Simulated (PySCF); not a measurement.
# Calibrating a computed adiabatic ionisation energy

Computed at ωB97X-D3(BJ)/ma-def2-TZVP // PBE0-D3(BJ)/def2-SVP with PySCF (density fitting, grid level 2). ωB97X-D3(BJ) is ωB97X-V with D3(BJ) in place of VV10. Zero-point energies come from unscaled PBE0-D3(BJ)/def2-SVP harmonic frequencies.

```json
{"molecule": "2-fluorophenol, `Oc1ccccc1F` (C6H5FO)", "computed / eV": "8.47", "measured / eV": "8.67"}
{"molecule": "3-fluorophenol, `Oc1cccc(F)c1` (C6H5FO)", "computed / eV": "8.59", "measured / eV": "8.73"}
{"molecule": "`CP(C)C(F)(F)F` (C3H6F3P)", "computed / eV": "8.85", "measured / eV": "?"}
{"molecule": "1,3,5,7-octatetrayne, `C#CC#CC#CC#C` (C8H2)", "computed / eV": "8.88", "measured / eV": "9.09"}
{"molecule": "2-methyl-1-buten-3-yne, `C#CC(=C)C` (C5H6)", "computed / eV": "8.97", "measured / eV": "9.25"}
{"molecule": "`CSSC(F)(F)F` (C2H3F3S2)", "computed / eV": "9.14", "measured / eV": "9.60"}
{"molecule": "`CC(=O)OCC(F)(F)F` (C4H5F3O2)", "computed / eV": "10.51", "measured / eV": "10.84"}
```

Q: Fit a straight line to the complete rows and predict the measured value of `CP(C)C(F)(F)F` (C3H6F3P).

A: measured = -0.449 + 1.079·computed (6 points, rms 0.09 eV, correlation 0.992). At 8.85 this gives 9.10 eV; the measured value is 9.00 eV, so the fit is off by 0.10.

Measured values: NIST Chemistry WebBook, evaluated or the median of agreeing entries.

`CSSC(F)(F)F` (C2H3F3S2): the gap is larger than usual, and may come from another state, site, conformer or species, from an onset or band maximum that doesn't mark the energy named, from the functional or basis, or from an outlying measurement.

(`CP(C)C(F)(F)F` (C3H6F3P)) Structures, frequencies and single points took 20 min of wall time on 1 thread of Arm Neoverse V1 (shared host), launched as `OMP_NUM_THREADS=1 python redox_run.py task.json out`.
